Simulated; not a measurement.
Results of a calculation; reference values are marked as such.
Pr XXXIV, 26 electrons, occupied as [Ar] 3d8. Level of theory: Dirac Kohn-Sham, PBEsol, spin-unpolarised, spherical densities, finite nucleus; open shells fill j = l - 1/2 first; Fermi nuclear charge, rms radius 4.8919 fm (a radial shooting solver on a logarithmic mesh with Libxc functionals).

Radial electron density D(r) = 4 pi r^2 rho(r):

| r (bohr) | D(r) (e/bohr) |
|---|---|
| 0.00108 | 3.394 |
| 0.001373 | 5.059 |
| 0.001745 | 7.467 |
| 0.002218 | 10.89 |
| 0.00282 | 15.65 |
| 0.003585 | 22.05 |
| 0.004557 | 30.32 |
| 0.005793 | 40.43 |
| 0.007364 | 51.86 |
| 0.009362 | 63.38 |
| 0.0119 | 73.01 |
| 0.01513 | 78.41 |
| 0.01923 | 78.16 |
| 0.02445 | 73.43 |
| 0.03108 | 69.03 |
| 0.03983 | 71.70 |
| 0.05063 | 83.49 |
| 0.06437 | 96.57 |
| 0.08183 | 97.38 |
| 0.104 | 82.21 |
| 0.1322 | 66.83 |
| 0.1681 | 67.76 |
| 0.2137 | 74.31 |
| 0.2717 | 61.98 |
| 0.3454 | 32.70 |
| 0.4391 | 9.759 |
| 0.5582 | 1.462 |
| 0.7096 | 0.09385 |
| 0.902 | 0.002093 |

D(r) has 3 maxima, at r = 0.0168, 0.0737, 0.214 bohr, and minima at 0.0329, 0.147 bohr, inside which lie 2.02, 11.33 electrons.

The calculation behind this needed 0.12 s of wall time on one thread (processor not recorded).
